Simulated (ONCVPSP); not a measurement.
**Cl (Z = 17): ONCV pseudisation with PBEsol, scalar-relativistic reference atom.**

ONCVPSP 4.0.1 was run on this input:

```
# ATOM AND REFERENCE CONFIGURATION
# atsym  z   nc   nv     iexc    psfile
  Cl 17.00    3    2  -116133      upf
#
#   n    l    f
    1    0    2.00
    2    0    2.00
    2    1    6.00
    3    0    2.00
    3    1    5.00
#
# PSEUDOPOTENTIAL AND OPTIMIZATION
# lmax
    2
#
#   l,   rc,      ep,       ncon, nbas, qcut
    0    0.90    0.00    4    7    9.30
    1    1.05    0.00    4    7    7.40
    2    1.10    0.34    5    8    7.90
#
# LOCAL POTENTIAL
# lloc, lpopt,  rc(5),   dvloc0
    4    1    0.90    0.00
#
# VANDERBILT-KLEINMAN-BYLANDER PROJECTORs
# l, nproj, debl
    0    3    2.60
    1    3    1.80
    2    1    2.00
#
# MODEL CORE CHARGE
# icmod, fcfact, rcfact
    3    5.25    1.60
#
# LOG DERIVATIVE ANALYSIS
# epsh1, epsh2, depsh
   -2.00    5.00    0.02
#
# OUTPUT GRID
# rlmax, drl
    6.00    0.01
#
# TEST CONFIGURATIONS
# ncnf
    4
# nvcnf
#   n    l    f
    2
    3    0    2.00
    3    1    4.00
#
    2
    3    0    2.00
    3    1    3.00
#
    2
    3    0    2.00
    3    1    2.00
#
    2
    3    0    2.00
    3    1    4.50
#
```

Command:

```bash
oncvpsp.x < Cl.dat > Cl.out
```

Output (shortened: citation, most of the input echo, consistency checks and plot data are left out):

```
ONCVPSP  (Optimized Norm-Conservinng Vanderbilt PSeudopotential)
scalar-relativistic version 4.0.1

#   n    l    f        energy (Ha)
    1    0    2.00    -1.0094387E+02
    2    0    2.00    -9.2678490E+00
    2    1    6.00    -7.0345537E+00
    3    0    2.00    -7.5771173E-01
    3    1    5.00    -3.1463270E-01

Reference configufation results
  iterations    23
  all-electron total energy (Ha)   -4.60740811D+02

Begin loop to  construct optimized pseudo wave functions
and semi-local pseudopoentials for all angular momenta

   Wellstate for l =  0  n =  4
     eigenvalue =   1.8423
     asymptotic potential =   2.3423
     half-point radius =  2.1311

   Wellstate for l =  0  n =  5
     eigenvalue =   4.4423
     asymptotic potential =   4.9423
     half-point radius =  2.3666

Calculating optimized projector #   1

 for l=   0

    Fraction of norm inside rc  0.107464
    Optimizing pswf for qcut=   9.29 a_B^-1,  ecut=  43.13 Ha

optimize: ERROR ps0norm > uunorm, code will stop
```

The run stopped because the continuity conditions at rc already need more norm inside rc than the all-electron wave has, so norm conservation cannot be met.

The run took about 0.24 s on one core of a shared server CPU.
